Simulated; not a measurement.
Reaction (substitution at a C–Si bond): `NC(F)(F)[SiH3]` + NH₃ → `NC(N)(F)F` + SiH₄

Calculated with an electronic-structure code (gas phase, PBE0-D4/def2-TZVP geometries, no zero-point term in ΔE). CCSD(T)/CBS adds triple-zeta CCSD(T) − MP2 to the extrapolated MP2 energy (def2 sets, frozen cores). This one scheme is used for every species. Functionals use def2-TZVPP. HSE06 is defined as in plane-wave codes. One conformer a species, not always the lowest.

CCSD(T)/CBS gives -29.3 kJ/mol.

Another level gave -40.9 kJ/mol. Which?
A. PBE/def2-TZVPP
B. HF/def2-TZVPP
C. r2SCAN0/def2-TZVPP
D. HSE06-D4/def2-TZVPP

C. r2SCAN0 -40.9, HSE06-D4 -34.9, PBE -28.6, HF/def2-TZVPP -53.9 kJ/mol.

Largest T1 diagnostic among the species: 0.012.

From r2SCAN to r2SCAN0 (25 % exact exchange), in def2-TZVPP and without D4, ΔE moves by −5.8 kJ/mol. The D4 term adds +3.2 kJ/mol with B3LYP and +1.9 kJ/mol with PBE0; it sums over pairs of atoms, weighted by their polarisabilities, and B3LYP, whose exchange is more repulsive, gets the larger term. Leaving LDA and LC-ωPBE aside and taking each functional with its dispersion term where it has one, the values, not all of them listed here, spread over 18.0 kJ/mol, from PBE-QIDH to BLYP-D4. LDA lies −12.5 kJ/mol from PBE without D4.

B3LYP here is the variant with VWN-RPA as its local correlation; programs differ in this.

CCSD(T)/CBS has its own doubt, a few kJ/mol and more with outer-core shells, so smaller differences from it don't rank the levels.

Wall-clock times of runs on species here (4 to 10 atoms): BLYP-D4/def2-TZVPP single point (4 runs), 0.46 to 2 s each; LC-wPBE/def2-TZVPP single point (3 runs), 0.75 to 2.2 s each; PBE0-D4/def2-TZVP relaxation (4 runs), 2 to 16 s each; CCSD(T)/def2-TZVPP single point (4 runs), 1 s to 1.8 min each. They ran on 2 to 4 threads of various AMD EPYC and Arm Neoverse processors (where recorded). Some hosts were shared, so the times are rough. The program was a development build.
